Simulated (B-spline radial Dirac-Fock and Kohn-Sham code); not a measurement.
**Electron momentum distribution of At⁴⁵⁺: Compton profiles**

System: At⁴⁵⁺, 1s2 2s2 2p6 3s2 3p6 3d10 4s2 4p6 4d4.

Input file task.json (cfg lists n, l and occupation; rrms is the nuclear radius in fm):

```json
{"items": [{
  "Z": 85,
  "q": 45,
  "cfg": [[1, 0, 2], [2, 0, 2], [2, 1, 6], [3, 0, 2], [3, 1, 6], [3, 2, 10], [4, 0, 2], [4, 1, 6], [4, 2, 4]],
  "A": 210,
  "rrms": 5.5391,
  "do": ["scatter"],
  "s": [0.0, 0.08, 0.1, 0.12, 0.15, 0.18, 0.22, 0.28, 0.34, 0.42, 0.51, 0.63, 0.77, 0.95, 1.16, 1.43, 1.76, 2.16, 2.65, 3.25, 4.0, 4.91, 6.03],
  "pz": [0, 0.1, 0.2, 0.3, 0.4, 0.5, 0.6, 0.8, 1.0, 1.2, 1.4, 1.6, 1.8, 2.0, 2.5, 3.0, 4.0, 5.0, 7.0, 10.0, 15.0, 20.0, 30.0, 40.0, 60.0, 100.0],
  "hv_scatter": [1000, 5000, 10000, 17479.3, 20000, 30000, 200000, 500000]
}]}
```

Launch: `python xray_run.py task.json out`

Level of theory: the impulse approximation on relativistic Hartree-Fock (Dirac-Fock) wave functions, averaged over the configuration; an atomic code on a B-spline grid. pz is in atomic units of momentum; subshell profiles are per electron, for a selection of subshells; open shells are spread over both j values by their weights.

| pz | J total | J 1s1/2 | J 3s1/2 | J 4p3/2 | J 4d5/2 |
| --- | --- | --- | --- | --- | --- |
| 0 | 1.711 | 0.00838 | 0.0642 | 0.0764 | 0.0568 |
| 0.5 | 1.706 | 0.00838 | 0.0639 | 0.0764 | 0.0568 |
| 0.6 | 1.704 | 0.00838 | 0.0637 | 0.0764 | 0.0568 |
| 0.8 | 1.699 | 0.00838 | 0.0634 | 0.0764 | 0.0568 |
| 1 | 1.691 | 0.00838 | 0.0629 | 0.0763 | 0.0568 |
| 1.2 | 1.683 | 0.00837 | 0.0623 | 0.0762 | 0.0568 |
| 1.4 | 1.672 | 0.00837 | 0.0617 | 0.0759 | 0.0568 |
| 1.6 | 1.660 | 0.00837 | 0.0610 | 0.0756 | 0.0568 |
| 1.8 | 1.647 | 0.00837 | 0.0601 | 0.0752 | 0.0567 |
| 2 | 1.631 | 0.00837 | 0.0592 | 0.0745 | 0.0567 |
| 2.5 | 1.586 | 0.00836 | 0.0566 | 0.0722 | 0.0566 |
| 3 | 1.532 | 0.00835 | 0.0536 | 0.0686 | 0.0562 |
| 4 | 1.399 | 0.00833 | 0.0466 | 0.0577 | 0.0543 |
| 5 | 1.248 | 0.00831 | 0.0390 | 0.0435 | 0.0500 |
| 7 | 0.9601 | 0.00824 | 0.0247 | 0.0187 | 0.0347 |
| 10 | 0.6719 | 0.00810 | 0.0107 | 0.00755 | 0.0121 |
| 15 | 0.4092 | 0.00778 | 0.00515 | 0.00549 | 0.00331 |
| 20 | 0.2480 | 0.00735 | 0.00483 | 0.00158 | 0.00297 |
| 30 | 0.1028 | 0.00631 | 0.00170 | 0.000519 | 0.000918 |
| 40 | 0.04971 | 0.00518 | 0.000344 | 0.000381 | 0.000205 |
| 60 | 0.01624 | 0.00320 | 0.000161 | 8.92e-05 | 1.33e-05 |
| 100 | 0.003612 | 0.00111 | 7.06e-05 | 5.46e-06 | < 1e-6 |

J(0) = 1.711. The 4p3/2 subshell gives the largest part, 18 %.

Mean momentum ⟨p⟩ by subshell (a.u.): 1s1/2 96.3, 2s1/2 34.3, 2p1/2 44.9, 2p3/2 37.7, 3s1/2 17.5, 3p1/2 20.8, 3p3/2 18.7, 3d3/2 22.4, 3d5/2 21.7, 4s1/2 10.5, 4p1/2 11.7, 4p3/2 11.0, 4d3/2 12.4, 4d5/2 12.2.

Values without a named source are computed, but for edge energies of neutral atoms, which are taken from tables.
